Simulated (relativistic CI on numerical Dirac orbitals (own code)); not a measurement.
Electric-dipole lines of Lv⁵¹⁺

These numbers are calculated, not measured: Dirac-Coulomb-Breit CI, KLI orbitals optimised for each configuration, model QED (radiative potential, 1s self-energy scaled to tabulated hydrogen-like ionisation energies up to Z = 110 and extrapolated), unscaled Slater integrals (own radial code, finite nucleus).

Configurations in the expansion (outside the closed core [Kr] 4d10): 4f14.5s2.5p3, 4f14.5s2.5p2.5d, 4f14.5s.5p4, 4f14.5s2.5p.5d2, 4f14.5p5, 4f14.5s2.5p2.5f, 4f14.5s.5p3.5d, 4f14.5s2.5p2.5g, 4f14.5s2.5p.5f2, 4f14.5s.5p3.5f, 4f14.5p3.5d2, 4f12.5s2.5p5, 4f14.5s2.5p.5d.5f, 4f14.5s.5p3.5g, 4f14.5s2.5p2.6s, 4f14.5s2.5p.5g2. Levels of other configurations are missing.

| λ vac (nm) | Lower | Upper | A (s⁻¹) | log gf | S velocity/length |
| --- | --- | --- | --- | --- | --- |
| 2.2780 | 4f14.5s2.5p2.5f 2F°_5/2 [8] | 4f14.5s2.5p.5d.5f 2F_5/2 [142] | 1.16e+13 | 0.73 | 0.92 |
| 2.2844 | 4f14.5s2.5p2.5f 2F°_5/2 [8] | 4f14.5s2.5p.5d.5f 2D_3/2 [139] | 1.10e+13 | 0.54 | 0.88 |
| 2.2849 | 4f14.5s2.5p2.5d 2D_3/2 [2] | 4f14.5s2.5p.5d2 2D°_3/2 [48] | 2.24e+13 | 0.85 | 0.94 |
| 2.2871 | 4f14.5s2.5p2.5d 2G_7/2 [15] | 4f14.5s2.5p.5d2 2G°_7/2 [195] | 9.89e+12 | 0.79 | 0.93 |
| 2.2897 | 4f14.5s2.5p2.5f 2F°_7/2 [11] | 4f14.5s2.5p.5d.5f 2D_5/2 [150] | 1.56e+13 | 0.87 | 0.89 |
| 2.2941 | 4f14.5s2.5p3 2P°_3/2 [1] | 4f14.5s2.5p2.5d 2P_1/2 [18] | 1.29e+13 | 0.31 | 1.01 |
| 2.2945 | 4f14.5s2.5p2.5d 2D_5/2 [3] | 4f14.5s2.5p.5d2 2P°_3/2 [56] | 1.51e+13 | 0.68 | 0.95 |
| 2.2994 | 4f14.5s2.5p3 2P°_3/2 [1] | 4f14.5s2.5p2.5d 2D_3/2 [17] | 1.63e+13 | 0.71 | 1.01 |
| 2.3036 | 4f14.5s2.5p3 2P°_3/2 [1] | 4f14.5s2.5p2.5d 2D_5/2 [16] | 1.28e+13 | 0.79 | 1.00 |
| 2.3054 | 4f14.5s2.5p3 4S°_3/2 [4] | 4f14.5s2.5p2.5d 2D_3/2 [82] | 8.68e+12 | 0.44 | 1.01 |
| 2.3061 | 4f14.5s2.5p3 2P°_1/2 [6] | 4f14.5s2.5p2.5d 2D_3/2 [86] | 9.44e+12 | 0.48 | 1.00 |
| 2.3082 | 4f14.5s2.5p2.5f 2F°_7/2 [11] | 4f14.5s2.5p.5d.5f 2G_9/2 [147] | 1.40e+13 | 1.05 | 0.94 |
| 2.3107 | 4f14.5s2.5p2.5f 2F°_7/2 [11] | 4f14.5s2.5p.5d.5f 2F_7/2 [146] | 1.50e+13 | 0.98 | 0.91 |
| 2.3108 | 4f14.5s2.5p2.5d 2D_5/2 [3] | 4f14.5s2.5p.5d2 2F°_7/2 [55] | 1.40e+13 | 0.95 | 0.94 |
| 2.3110 | 4f14.5s.5p4 2P_3/2 [10] | 4f14.5s.5p3.5d 2F°_5/2 [143] | 9.98e+12 | 0.68 | 0.91 |
| 2.3115 | 4f14.5s2.5p2.5d 2D_5/2 [3] | 4f14.5s2.5p.5d2 4D°_5/2 [54] | 1.49e+13 | 0.85 | 0.93 |
| 2.3140 | 4f14.5s.5p4 4P_5/2 [7] | 4f14.5s.5p3.5d 4P°_3/2 [126] | 1.03e+13 | 0.52 | 0.90 |
| 2.3151 | 4f14.5s2.5p3 2D°_5/2 [5] | 4f14.5s2.5p2.5d 2F_7/2 [85] | 9.22e+12 | 0.77 | 1.00 |
| 2.3187 | 4f14.5s.5p4 4P_5/2 [7] | 4f14.5s.5p3.5d 4D°_7/2 [124] | 8.24e+12 | 0.73 | 0.93 |
| 2.3187 | 4f14.5s2.5p3 2D°_5/2 [5] | 4f14.5s2.5p2.5d 4D_5/2 [83] | 5.62e+12 | 0.43 | 1.01 |
| 2.3191 | 4f14.5s2.5p2.5f 2F°_5/2 [8] | 4f14.5s2.5p.5d.5f 4H_7/2 [132] | 1.36e+13 | 0.94 | 0.94 |
| 2.3223 | 4f14.5s.5p4 4P_5/2 [7] | 4f14.5s.5p3.5d 4P°_5/2 [122] | 1.06e+13 | 0.71 | 0.92 |
| 2.3429 | 4f14.5s2.5p2.5d 2D_5/2 [16] | 4f14.5s2.5p.5d2 2G°_7/2 [195] | 1.03e+13 | 0.83 | 0.94 |
| 2.3702 | 4f14.5s2.5p2.5d 2D_3/2 [2] | 4f14.5s2.5p.5d2 4G°_5/2 [39] | 4.40e+12 | 0.35 | 0.95 |
| 2.5850 | 4f14.5s2.5p3 2D°_5/2 [5] | 4f14.5s.5p4 2D_3/2 [69] | 8.11e+12 | 0.51 | 0.99 |
| 2.5861 | 4f14.5s2.5p2.5d 2D_5/2 [3] | 4f14.5s.5p3.5d 2D°_5/2 [47] | 4.15e+12 | 0.40 | 0.92 |
| 2.5992 | 4f14.5s2.5p3 2P°_3/2 [1] | 4f14.5s.5p4 2P_3/2 [10] | 7.10e+12 | 0.46 | 1.00 |
| 2.6045 | 4f14.5s2.5p2.5d 2D_3/2 [2] | 4f14.5s.5p3.5d 2F°_5/2 [33] | 7.53e+12 | 0.66 | 0.91 |
| 2.6064 | 4f14.5s2.5p2.5d 2G_7/2 [15] | 4f14.5s.5p3.5d 2G°_7/2 [130] | 6.71e+12 | 0.74 | 0.92 |
| 2.6086 | 4f14.5s2.5p2.5d 2D_5/2 [16] | 4f14.5s.5p3.5d 2F°_5/2 [143] | 8.61e+12 | 0.72 | 0.92 |
| 2.6100 | 4f14.5s2.5p2.5d 2G_9/2 [20] | 4f14.5s.5p3.5d 2G°_9/2 [174] | 6.31e+12 | 0.81 | 0.92 |
| 2.6198 | 4f14.5s2.5p2.5f 2F°_7/2 [11] | 4f14.5s.5p3.5f 2G_9/2 [111] | 5.02e+12 | 0.71 | 0.91 |
| 2.6428 | 4f14.5s2.5p2.5d 2D_5/2 [3] | 4f14.5s.5p3.5d 4D°_7/2 [43] | 4.37e+12 | 0.56 | 0.92 |
| 2.6442 | 4f14.5s2.5p3 2D°_5/2 [5] | 4f14.5s.5p4 2D_5/2 [61] | 4.59e+12 | 0.46 | 0.99 |
| 4.2845 | 4f14.5s2.5p2.5d 2G_7/2 [15] | 4f14.5s2.5p2.5f 2H°_9/2 [63] | 2.70e+12 | 0.87 | 0.96 |
| 4.3261 | 4f14.5s2.5p2.5d 4F_5/2 [12] | 4f14.5s2.5p2.5f 2G°_7/2 [58] | 1.94e+12 | 0.64 | 0.98 |
| 4.3442 | 4f14.5s2.5p2.5d 2D_3/2 [2] | 4f14.5s2.5p2.5f 2F°_5/2 [8] | 1.72e+12 | 0.47 | 1.01 |
| 4.8266 | 4f14.5s2.5p3 4S°_3/2 [4] | 4f14.5s2.5p2.5d 4P_5/2 [23] | 2.19e+12 | 0.66 | 0.97 |
| 4.8628 | 4f14.5s.5p4 4P_5/2 [7] | 4f14.5s.5p3.5d 4D°_7/2 [43] | 1.23e+12 | 0.54 | 0.88 |
| 4.8949 | 4f14.5s2.5p3 2D°_5/2 [5] | 4f14.5s2.5p2.5d 2F_7/2 [24] | 2.11e+12 | 0.78 | 0.98 |
| 4.9523 | 4f14.5s2.5p2.5d 4P_5/2 [23] | 4f14.5s2.5p2.5f 2F°_7/2 [81] | 3.33e+12 | 0.99 | 0.90 |
| 4.9790 | 4f14.5s2.5p2.5d 2F_7/2 [24] | 4f14.5s2.5p2.5f 2G°_9/2 [79] | 3.08e+12 | 1.06 | 0.92 |
| 4.9820 | 4f14.5s.5p4 2P_3/2 [10] | 4f14.5s.5p3.5d 2D°_5/2 [47] | 2.06e+12 | 0.66 | 0.82 |
| 5.0306 | 4f14.5s2.5p3 2P°_3/2 [1] | 4f14.5s2.5p2.5d 2D_5/2 [3] | 1.15e+12 | 0.42 | 0.99 |
| 5.1433 | 4f14.5s2.5p2.5d 2D_5/2 [3] | 4f14.5s2.5p2.5f 2F°_7/2 [11] | 1.15e+12 | 0.56 | 1.01 |

Terms are leading LS components. Brackets give the number of a level in order of energy, since labels repeat. The list gives strong lines, with weight on those to low levels, among the lowest 200 of 872 levels, so that lines to higher ones, which can be the strongest, are missing. Levels whose partners in the same complex of configurations lie outside the list can be far off, and so can their lines. Rates are taken at the computed energies, electric ones in the length gauge. A velocity-to-length ratio far from 1 marks an uncertain rate.

At this charge energies of transitions that change n are usually good to better than 1 %, and those within a shell (Δn = 0) to a few per cent.

LS names give the leading component of a level, which can be under half, so a name can repeat, a term be missing and a line seem to break the LS rules.

The calculation behind this needed 3.2 s on one thread (processor not recorded).
